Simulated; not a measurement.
Fm12+, 88 electrons, occupied as [Hg] 5f6 6p2. Method: scalar-relativistic Kohn-Sham, r2SCAN, spin-unpolarised, spherical densities, finite nucleus; meta-GGA in the generalised Kohn-Sham scheme; Fermi nuclear charge, rms radius 5.89 fm (estimated from 0.836 A^(1/3) + 0.57 fm); computed with a radial shooting solver on a logarithmic mesh with Libxc functionals. Some entries of the table are withheld. Estimate them.

orbital  occ.  eigenvalue (eV)  r(max) (bohr)  <r> (bohr)
1s          2        -142930.6       0.006917     0.01200
2s          2        -27836.21            (1)     0.05031
2p          6        -22415.59        0.03707     0.04811
3s          2        -7390.397         0.1203      0.1300
3p          6        -5909.787         0.1252      0.1363
3d         10        -4783.953         0.1029      0.1247
4s          2        -2139.169         0.2668      0.2792
4p          6        -1655.658         0.2891      0.3042
4d         10        -1224.306         0.2916      0.3144
4f         14        -789.1492         0.2498         (2)
5s          2        -656.0418            (3)      0.5657
5p          6        -500.0622         0.6062      0.6371
5d         10        -348.9285         0.6707      0.7221
6s          2        -248.7625          1.079       1.120
5f          6        -204.3568         0.7736         (4)
6p          2        -200.0518          1.239       1.285

Answer. 
(1) 2s r(max) (bohr): 0.04224
(2) 4f <r> (bohr): 0.3042
(3) 5s r(max) (bohr): 0.5431
(4) 5f <r> (bohr): 0.8822

The run behind this took 0.13 s of wall time on one thread (processor not recorded).
